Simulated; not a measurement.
Species: Fl. Configuration: [Rn] 5f14 6d10 7s2 7p2 (a chosen configuration; the ground configuration is not known).

Calculated with a radial shooting solver on a logarithmic mesh with Libxc functionals: Dirac Kohn-Sham, PBE, spin-unpolarised, spherical densities, finite nucleus; open shells fill j = l - 1/2 first; Fermi nuclear charge, rms radius 6.1 fm (estimated from 0.836 A^(1/3) + 0.57 fm).

Energy parts (hartree):
| part | energy |
|---|---|
| total | -49746.2358 |
| kinetic | 72518.4703 |
| electron-nucleus | -139159.9411 |
| Hartree | 17624.9127 |
| exchange-correlation | -729.6777 |

Orbitals (lengths in bohr, moments of r in powers of bohr; r(max) is where P^2 peaks):
| orbital | occ. | eigenvalue (hartree) | r(max) | <r> | <r^2> |
|---|---|---|---|---|---|
| 1s1/2 | 2 | -7383.571 | 0.005021 | 0.009488 | 0.0001322 |
| 2s1/2 | 2 | -1513.395 | 0.03342 | 0.03887 | 0.001869 |
| 2p1/2 | 2 | -1478.439 | 0.02144 | 0.02992 | 0.001187 |
| 2p3/2 | 4 | -1036.961 | 0.03385 | 0.04369 | 0.002335 |
| 3s1/2 | 2 | -407.1045 | 0.09661 | 0.1034 | 0.01242 |
| 3p1/2 | 2 | -389.1646 | 0.08752 | 0.09524 | 0.01077 |
| 3p3/2 | 4 | -282.1097 | 0.1115 | 0.1198 | 0.01675 |
| 3d3/2 | 4 | -253.2047 | 0.08411 | 0.1020 | 0.01222 |
| 3d5/2 | 6 | -235.3505 | 0.08990 | 0.1085 | 0.01373 |
| 4s1/2 | 2 | -117.2509 | 0.2142 | 0.2219 | 0.05586 |
| 4p1/2 | 2 | -108.2772 | 0.2081 | 0.2170 | 0.05390 |
| 4p3/2 | 4 | -77.60356 | 0.2518 | 0.2615 | 0.07780 |
| 4d3/2 | 4 | -63.48909 | 0.2377 | 0.2527 | 0.07358 |
| 4d5/2 | 6 | -58.63647 | 0.2488 | 0.2643 | 0.08029 |
| 4f5/2 | 6 | -40.13985 | 0.2028 | 0.2434 | 0.06831 |
| 4f7/2 | 8 | -38.70394 | 0.2075 | 0.2488 | 0.07124 |
| 5s1/2 | 2 | -30.89254 | 0.4259 | 0.4379 | 0.2148 |
| 5p1/2 | 2 | -26.81513 | 0.4287 | 0.4437 | 0.2215 |
| 5p3/2 | 4 | -17.92762 | 0.5100 | 0.5302 | 0.3156 |
| 5d3/2 | 4 | -11.94834 | 0.5255 | 0.5584 | 0.3532 |
| 5d5/2 | 6 | -10.70617 | 0.5480 | 0.5836 | 0.3857 |
| 5f5/2 | 6 | -3.61531 | 0.5840 | 0.6666 | 0.5151 |
| 5f7/2 | 8 | -3.34448 | 0.5960 | 0.6824 | 0.5399 |
| 6s1/2 | 2 | -5.80421 | 0.8380 | 0.8862 | 0.8746 |
| 6p1/2 | 2 | -4.29264 | 0.8756 | 0.9400 | 0.9881 |
| 6p3/2 | 4 | -2.36242 | 1.067 | 1.168 | 1.526 |
| 6d3/2 | 4 | -0.62641 | 1.258 | 1.497 | 2.578 |
| 6d5/2 | 6 | -0.46990 | 1.335 | 1.618 | 3.030 |
| 7s1/2 | 2 | -0.48465 | 1.907 | 2.213 | 5.540 |
| 7p1/2 | 2 | -0.18080 | 2.250 | 2.821 | 9.252 |
| 7p3/2 | 0 | -0.05164 | 3.280 | 4.419 | 23.29 |

The highest occupied level is 7p1/2 at -4.920 eV. The electron density at the nucleus is 4.196e+07 e/bohr^3.

The run behind this took 0.19 s (wall time) on one thread (processor not recorded).
